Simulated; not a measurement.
Question: These are the eigenvalues of the occupied orbitals of an atom or ion with whole-number occupations (eV). Method: scalar-relativistic Kohn-Sham, PBE, spin-unpolarised, spherical densities, point nucleus; computed with a radial shooting solver on a logarithmic mesh with Libxc functionals.

orbital  eigenvalue
1s        -203917.0
2s        -41927.13
2p        -30721.27
3s        -11277.96
3p        -8305.019
3d        -6637.362
4s        -3252.290
4p        -2294.846
4d        -1660.944
4f        -1081.437
5s        -861.0173
5p        -542.1485
5d        -309.7482
6s        -164.8950
5f         -98.2379
6p         -77.3987
6d         -17.0982
7s         -15.8188
7p          -3.2070

Which element is it, and in what charge state? The configuration may be excited.

Answer: Z = 114, flerovium, charge 0: Fl in [Rn] 5f14 6d10 7s2 7p2. The list shows which subshells hold electrons but not how many an open one holds; the 1s level, -7493.8 hartree, gives Z - s = 122.4 by -(Z - s)^2/2, which with screening and relativity narrows Z to a few neighbours, and the depths of the outer levels then fix element, charge and occupations together.

Timing: the calculation behind this took 0.22 s (wall time) on one thread (processor not recorded).
